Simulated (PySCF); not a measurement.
**Cyclopropylboronic acid in a uniform electric field**

Species: cyclopropylboronic acid, C₃H₇BO₂.
SMILES with atom numbers: `[OH:1][B:2]([OH:3])[CH:4]1[CH2:5][CH2:6]1` (hydrogens: H7 on O1; H8 on O3; H9 on C4; H10, H11 on C5; H12, H13 on C6)

Geometry (PBE0-D3(BJ)/def2-SVP, Å), atoms numbered from 1 in this order:
```
atom  x, y, z in Å
O1     2.1322    1.1127   -0.5482
B2     1.0982    0.2185   -0.4832
O3     1.1857   -0.9085   -1.2435
C4    -0.1667    0.4289    0.4057
C5    -1.5126   -0.0240   -0.1276
C6    -0.8735   -0.7843    0.9762
H7     1.9960    1.8778    0.0166
H8     2.0013   -0.9238   -1.7556
H9    -0.1994    1.3230    1.0395
H10   -1.5291   -0.4771   -1.1226
H11   -2.3818    0.5977    0.1042
H12   -1.2965   -0.6959    1.9806
H13   -0.4464   -1.7637    0.7451
```

Level: CAM-B3LYP/def2-SVPD (PySCF); nuclei fixed, core orbitals frozen in the response. Permanent dipole (0.092, 1.190, 0.668) D (1 au = 2.5417 D). Static polarisability (au):

```
x   60.16  3.78 -4.06
y    3.78 54.06  0.90
z   -4.06  0.90 51.86
```

Only the terms in μ and α are kept: μ(F) = μ + αF and ΔE = −μ·F − ½ F·αF.

Question: A field of 0.001 au (0.051 V/Å) is applied along each axis in both senses. Find the induced dipole, the size of the total dipole and the two energy terms.

Answer: 
```
field along  induced x (D)  induced y (D)  induced z (D)  total size (D)  −μ·F (kJ/mol)  −½F·αF (kJ/mol)
         +x          0.153          0.010         -0.010           1.390         -0.095           -0.079
         −x         -0.153         -0.010          0.010           1.363         +0.095           -0.079
         +y          0.010          0.137          0.002           1.491         -1.229           -0.071
         −y         -0.010         -0.137         -0.002           1.248         +1.229           -0.071
         +z         -0.010          0.002          0.132           1.438         -0.690           -0.068
         −z          0.010         -0.002         -0.132           1.307         +0.690           -0.068
```

Question: For the field (0.0001, -0.0005, 0.0008) au, what is the induced dipole, and what angle does it make with the field?

Answer: αF = (0.002, -0.066, 0.103) D, at 5.0° to the field. The polarisability along this direction, F·αF/F², is 50.62 au, against a mean of 55.36 au.

Question: At what field along the permanent dipole would the induced dipole along it equal the permanent one, in this linear picture?

Answer: The polarisability along the dipole is 54.50 au, so F = 0.5381 au / 54.50 au = 0.0099 au = 0.51 V/Å; higher-order terms are ignored.

Question: What field makes μF equal to kT at 298 K?

Answer: kT = 0.9437 × 10⁻³ Eh, so F = 0.00175 au = 9.02 MV/cm.

Question: Induction energy −ᾱe²/2R⁴ of a unit charge at 6 Å, the molecule taken as a point?

Answer: R = 11.34 bohr, so the energy is −55.4/(2 × 11.34⁴) Eh = -4.4 kJ/mol. The charge–dipole term at its most favourable orientation, −μe/R², is -11 kJ/mol.

The structure is a single PBE0-D3(BJ)/def2-SVP conformer in the gas phase; no vibrational or solvent corrections.

The run behind these numbers computed excited states as well. On an Arm Neoverse N1 with one thread, no GPU, on a shared host, this took 58 s of wall time (grids of density and orbitals included) and 0.83 GiB of memory at its peak.
